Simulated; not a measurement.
Consider the formal exchange of groups at a C–O bond: `Oc1ccco1` + `C=O` → `O=Cc1ccco1` + H₂O.

Isolated molecules relaxed with PBE0-D4/def2-TZVP; ΔE leaves out vibrations. CBS: MP2 limit from def2 TZ/QZ plus the TZ coupled-cluster correction, frozen cores. This one scheme is used for every species. One conformer a species, not always the lowest.

```tsv
level	ΔE (kJ/mol)
HF/def2-QZVPP	-61.7
SCS-MP2/def2-QZVPP	-86.2
```

**Question.** What does CCSD(T)/CBS give? (Estimate.)

**Answer.** Computed: -85.6 kJ/mol. The listed levels differ from it by 23.9, -0.6 kJ/mol.

Largest T1 diagnostic among the species: 0.015.

From PBE to PBE0 (25 % exact exchange), in def2-TZVPP and without D4, ΔE moves by +4.3 kJ/mol. In def2-TZVPP, CCSD(T) changes the Hartree–Fock value by −19.4 kJ/mol (the triples alone add −4.9 kJ/mol) and MP2 changes it by −30.8 kJ/mol.

CCSD(T)/CBS has its own doubt, a few kJ/mol and more with outer-core shells, so smaller differences from it don't rank the levels.

Wall-clock times of runs on species here: PBE0-D4/def2-TZVP vibrational analysis (4 runs), 0.8 s to 4.2 min each. They ran on 2 to 4 threads of Arm Neoverse V1 or Intel Xeon Platinum 8488C (where recorded). Some shared hosts; development build.
